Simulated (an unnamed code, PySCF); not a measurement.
This singlet lies 1.01 eV below the relaxed triplet at the level frozen-core CCSD(T)/6-31g // B3LYP-D3(BJ)/def2-TZVP (unnamed code).

B3LYP has the VWN-RPA correlation part, as in Gaussian. 

# C4H5B, SMILES `C1=CC=CB1` (lower singlet) (charge 0, multiplicity 1)

Calculation: PySCF with B3LYP-D3(BJ)/def2-TZVP.

```yaml
HOMO: -6.42 eV
dipole_moment: 1.00 D
HOMO–LUMO gap: 3.34 eV
LUMO: -3.08 eV
total_energy: -4906.20 eV
cost: roughly 40 core-seconds
```

```xyz
10

B      0.3583     1.2327     0.1321
C      1.2915    -0.0350     0.0027
C      0.4723    -1.0876    -0.1126
C     -0.9827    -0.6687    -0.0756
C     -1.1108     0.6566     0.0639
H      0.6884     2.3688     0.2537
H      2.3692    -0.1127    -0.0001
H      0.7646    -2.1261    -0.2209
H     -1.7869    -1.3916    -0.1560
H     -2.0638     1.1636     0.1128
```
